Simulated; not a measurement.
Values are calculated unless marked as measured or tabulated.
All-electron atom: Er4+ in [Kr] 4d10 4f10 5s1 5p6 5d1 (not the ground configuration). Code: a radial shooting solver on a logarithmic mesh with Libxc functionals. Model: Dirac Kohn-Sham, RPBE, spin-unpolarised, spherical densities, finite nucleus; open shells fill j = l - 1/2 first; Fermi nuclear charge, rms radius 5.2516 fm.

Normalised radial functions P(r) = r R(r) (large component), r in bohr:

```
   r/bohr * 4d5/2, o 5d3/2, + 5d5/2 (the largest magnitude, 1.46, reaches the edge; | marks zero, & curves that meet)
 0.001551                             &
 0.002409                             &
  0.00377                             &
 0.005901                             &
 0.009163                             &
  0.01434                             &
  0.02227                             &*
  0.03485                             |&*
  0.05455                             | &   *
   0.0847                             |   &       *
   0.1326                             |    &          *
   0.2075                             | &     *
   0.3222               *        &    |
   0.5043  *                   +o     |
    0.783           *                 | +o
    1.226                        *    |            +o
    1.918                             *             &
    2.978                             *     o+
    4.662                             *&
    7.238                             &
```

4d5/2: eigenvalue -220.89 eV, 1 radial node at r = 0.247 bohr, <r> = 0.584 bohr, 90 % of the charge inside 0.876 bohr. 5d3/2: eigenvalue -40.244 eV, 2 radial nodes at r = 0.234, 0.706 bohr, <r> = 1.82 bohr, 90 % of the charge inside 2.71 bohr. 5d5/2 (empty): eigenvalue -39.501 eV, 2 radial nodes at r = 0.239, 0.719 bohr, <r> = 1.85 bohr, 90 % of the charge inside 2.76 bohr.

Run time: the calculation behind this took 0.19 s on one thread (processor not recorded).
